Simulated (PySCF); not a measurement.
C5H6O2, SMILES O=CCC1=COC1.

Geometry optimised at PBE0-D3(BJ)/def2-SVP. This is a generated structure with no PubChem entry under its InChIKey; it may be hypothetical. One conformer was computed; it need not be the lowest.

Computed with PBE0/def2-TZVP in PySCF.

- total energy: -344.24490 hartree
- highest occupied level: -6.65 eV
- lowest empty level: -0.96 eV
- orbital gap: 5.70 eV
- dipole moment: 1.98 D
- quadrupole, principal values (traceless, Buckingham form, about the centre of nuclear charge): -16.36, 4.49, 11.87 D·Å
- mean static polarisability: 63.1 bohr³ (9.36 Å³)
- polarisability, principal values: 50.4, 58.9, 80.1 bohr³
